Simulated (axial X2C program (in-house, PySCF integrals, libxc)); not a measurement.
# LvN⁻ at several levels of theory

Calculated with an axial X2C code built on PySCF integrals. Spin-free means the one-electron spin-free X2C Hamiltonian; two-component (2c) means X2C with spin–orbit coupling and atomic mean-field two-electron Coulomb and Gaunt terms, so the difference of the two also holds small scalar two-electron terms. Basis: Lv dyall-acv3z [15s17p12d9f1g], N dyall-av3z [7s7p3d2f] (cores contracted in-house); Gaussian nuclei, density fitting, unrestricted open shells. Masses: Lv 293 u (mass number), N 14.003 u.

State, spin-free: M_S = 1, Λ = 0 (beyond evenly filled blocks: π+α, π-α); electrons by block: σα: 21, σβ: 21, π+α: 13, π+β: 12, π-α: 13, π-β: 12, δ+α: 6, δ+β: 6, δ-α: 6, δ-β: 6, φ+α: 2, φ+β: 2, φ-α: 2, φ-β: 2. Fragments: Lv- + N.

State, 2c: Ω = 1 (⟨Sz⟩ = 1.05, ⟨Lz⟩ = -0.05 at PBE0); electrons by block: 1/2: 33, -1/2: 34, 3/2: 19, -3/2: 18, 5/2: 8, -5/2: 8, 7/2: 2, -7/2: 2. Fragments: Lv- + N.

```
Hamiltonian    level  Re (Å)  ωe (cm⁻¹)  ωexe (cm⁻¹)  Be (cm⁻¹)  αe (cm⁻¹)  k (mdyn/Å)  μ (D)
  spin-free     PBE0   2.186      524.3         3.18      0.264    0.00197        2.16  -3.92
  spin-free     CCSD   2.214      507.2         2.88     0.2573    0.00186        2.03    n/a
  spin-free  CCSD(T)   2.209      513.9         2.53     0.2585    0.00179        2.08    n/a
  spin-free   r2SCAN   2.195      522.6         3.14     0.2618    0.00192        2.15  -3.90
         2c     PBE0   2.389      323.3         2.66     0.2209    0.00256       0.823  -4.78
         2c     CCSD   2.419      349.9         5.16     0.2156    0.00242       0.964    n/a
         2c   r2SCAN   2.393      339.7         3.06     0.2202    0.00232       0.909  -4.50
```

Correlated methods: 12 electrons correlated (number of frozen shells: Lv 6 s, 5 p, 4 d, 2 f; N 1 s), 278 virtual spin orbitals or spinors in MP2, 90 natural virtuals in coupled cluster.

Dipoles are positive if N is the positive end and refer to the centre of mass.

The state is a single determinant with fixed occupations, the lowest that a limited PBE0 search found. De is not given where an atomic determinant may have missed its ground term or J level, or where the truncated virtual space spoils (T). Density functionals use the spin component along the axis (collinear). Coupled cluster ran in a truncated set of natural virtual spinors; the MP2 energy of the rest was added. (T) has no such correction and the atoms are truncated less, which lowers De at CCSD(T) by a hundredth of an eV or more. Without a current term, density functionals place determinants with orbital angular momentum somewhat too high. With several unpaired electrons one determinant need not be a pure state. Open-shell Ω = 0 determinants with evenly filled partner blocks cannot be reached by this program, so the Ω shown need not be the lowest component. This is the Ω = 1 component of a π² triplet; the 0⁺ component is not one determinant and can lie lowest. The highest occupied level of some functionals is positive through self-interaction error; at Hartree–Fock it is bound. The determinant is spin-polarised beyond a pure state at some levels (its spin-free form has ⟨S²⟩ too high), which makes Re and μ there less reliable. The T1 diagnostic is large, a sign of multireference character. With the outer-core shells frozen, correlated bond lengths of heavy atoms tend to come out a few hundredths of an ångström too long.

No reliable constants came from CCSD(T) (2c), HF (2c), HF (spin-free), MP2 (2c), MP2 (spin-free): no minimum in range, unconverged points, a curve that is not smooth, a change of character along it, or the two Hamiltonians disagreeing along it.

Rough cost a point (2c) on 1 thread(s) of a shared host, integrals apart: PBE0 4 s, r2SCAN 2.5 s.

The whole task took 9.6 min on 1 thread of Arm Neoverse N1 (shared host).
